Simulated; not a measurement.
`[NH2][Ta]([NH2])(=[S])[Cl]` + H–F → `[NH2][Ta]([F])(=[S])[Cl]` + NH₃ at 600 K and 1 bar (ligand exchange at a Ta–N bond).

Program: an electronic-structure code. Geometries: PBE0-D4/def2-TZVP. ΔE: electronic, gas phase. CBS: MP2 limit from def2 TZ/QZ plus the TZ coupled-cluster correction, frozen cores. This one scheme is used for every species. def2 core potentials past Kr. For Ta outer-core shells are correlated without core-valence functions, which leaves a few kJ/mol of doubt a bond. Each species was taken in one conformer, which may not be the lowest.

| species | CCSD(T)/CBS energy (Eh) | H − E (kJ/mol) | S (J/(mol·K)) |
| --- | --- | --- | --- |
| `[NH2][Ta]([NH2])(=[S])[Cl]` | -1026.46020 | 207.5 | 483.2 |
| H–F | -100.39570 | 42.3 | 194.0 |
| `[NH2][Ta]([F])(=[S])[Cl]` | -1070.37365 | 138.2 | 453.0 |
| NH₃ | -56.50880 | 112.4 | 219.5 |

H − E and S are ideal-gas, rigid-rotor, harmonic terms from PBE0-D4/def2-TZVP, for one conformer and one mirror image of each species. 1 Eh = 2625.50 kJ/mol, R = 8.31446 J/(mol·K).

Problem. By hand: ΔE, ΔH, ΔS and ΔG.

Solution. ΔE = (-1070.37365) + (-56.50880) − (-1026.46020) − (-100.39570) = -0.02655 Eh = -69.7 kJ/mol. Δ(H − E) = 138.2 + 112.4 − 207.5 − 42.3 = 0.8, so ΔH = -68.9 kJ/mol. ΔS = 453.0 + 219.5 − 483.2 − 194.0 = -4.7 J/(mol·K). ΔG = -68.9 − 600 × (-4.7)/1000 = -66.1 kJ/mol.

Problem. By hand: the equilibrium constant, and the temperature at which ΔG would vanish if ΔH and ΔS stayed fixed.

Solution. log₁₀ K = −ΔG/(RT ln 10) = 5.8. ΔG = 0 at ΔH/ΔS = 14660 K, far beyond where these terms or the molecules hold.

The number of gas molecules stays the same, so ΔS is small and ΔH decides. A doubt of 5 kJ/mol in ΔE shifts log₁₀ K by 0.4 here. Other conformers and mirror images would add mixing entropy, several J/(mol·K) or more a flexible species. These are equilibria of isolated gas molecules and say nothing of rates. Largest T1 diagnostic: 0.020 (customary marks: 0.02 for closed shells, 0.045 for open ones).

Wall-clock times of runs on species here (2 to 9 atoms): PBE0-D4/def2-TZVP relaxation (4 runs), 0.76 to 19 s each; PBE0-D4/def2-TZVP vibrational analysis (4 runs), 1.2 to 83 s each. They ran on 2 to 4 threads of AMD EPYC 7R13 or AMD EPYC 9R45 (where recorded). Some hosts were shared, and the program was a development build.
